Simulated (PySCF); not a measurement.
Two species compared at the same levels of theory.

First species: C₅H₁₁P₂ (charge +1).
SMILES: `C=C[PH+](C=C)CP`

Second species: C3H9FSSi.
SMILES with atom numbers: `[CH3:1][CH:2]([CH3:3])[Si@@H:4]([F:5])[SH:6]` (hydrogens: H7, H8, H9 on C1; H10 on C2; H11, H12, H13 on C3; H14 on Si4; H15 on S6)

Levels: wB97X-D/def2-SVPD for HOMO energy, LUMO energy, HOMO–LUMO gap, static isotropic polarisability and electronic spatial extent ⟨r²⟩ about the centre of nuclear charge; TDDFT wB97X-D/def2-SVPD for lowest singlet excitation; TDA wB97X-D/def2-SVPD for lowest triplet excitation (Tamm–Dancoff); GFN2-xTB for rotational constant A and rotational constant C. Geometries: GFN2-xTB. Each structure is a single optimised conformer of the isolated species, non-relativistic unless stated. Electronic properties by PySCF.

Dipoles, sizes and rotational constants follow the conformer. The torsions of the flexible species, by atom-mapped SMILES:
- `[CH2:1]=[CH:2][PH+:3]([CH:4]=[CH2:5])[CH2:6][PH2:7]`: C1–C2–P3–C4 119°, C2–P3–C4–C5 -13°, C2–P3–C6–P7 -60°, H–P7–C6–P3 95°, H–P7–C6–P3 -172°
- `[CH3:1][CH:2]([CH3:3])[Si@@H:4]([F:5])[SH:6]`: C1–C2–Si4–F5 -173°, H–S6–Si4–C2 -149°

Values for the first species:

```
HOMO energy                                                       : -13.46 eV
LUMO energy                                                       : -3.67 eV
HOMO–LUMO gap                                                     : 9.79 eV
Lowest singlet excitation                                         : 6.05 eV
Lowest triplet excitation (Tamm–Dancoff)                          : 4.39 eV
Static isotropic polarisability                                   : 101.6 au
Electronic spatial extent ⟨r²⟩ about the centre of nuclear charge : 1273 bohr²
Rotational constant A                                             : 1.992 GHz
Rotational constant C                                             : 1.008 GHz
```

(1) Estimate the same properties for the second species, and the change in each.

Results:

(1) 
```
                                                         property       first      second  second less first
                                                      HOMO energy   -13.46 eV    -9.38 eV           +4.08 eV
                                                      LUMO energy    -3.67 eV     1.74 eV           +5.41 eV
                                                    HOMO–LUMO gap     9.79 eV    11.12 eV           +1.33 eV
                                        lowest singlet excitation     6.05 eV     6.26 eV           +0.21 eV
                         lowest triplet excitation (Tamm–Dancoff)     4.39 eV     5.89 eV           +1.50 eV
                                  static isotropic polarisability    101.6 au     81.8 au           -19.8 au
electronic spatial extent ⟨r²⟩ about the centre of nuclear charge  1273 bohr²  1065 bohr²         -208 bohr²
                                            rotational constant A   1.992 GHz   3.016 GHz         +1.024 GHz
                                            rotational constant C   1.008 GHz   1.124 GHz         +0.116 GHz
```

On the first: The polarisability is 15.06 Å³ as a volume (1 au = 0.148185 Å³), or 1.45 au for each of the 70 electrons. S1 lies 3.74 eV below the HOMO–LUMO gap; its leading configuration is HOMO→LUMO, weight 0.80.

On the second: S1 lies 4.86 eV below the HOMO–LUMO gap; its leading configuration is HOMO→LUMO, weight 0.75. The 8 singlets span 6.26 to 8.34 eV, and their oscillator strengths add up to 0.17.

Cost: of two timed runs behind this (TDDFT wB97X-D/def2-SVPD; inputs of 15 to 18 atoms), the shorter took 52 s of wall time and the longer 59 s, on one thread of Arm Neoverse V1. The hosts were shared with other jobs.
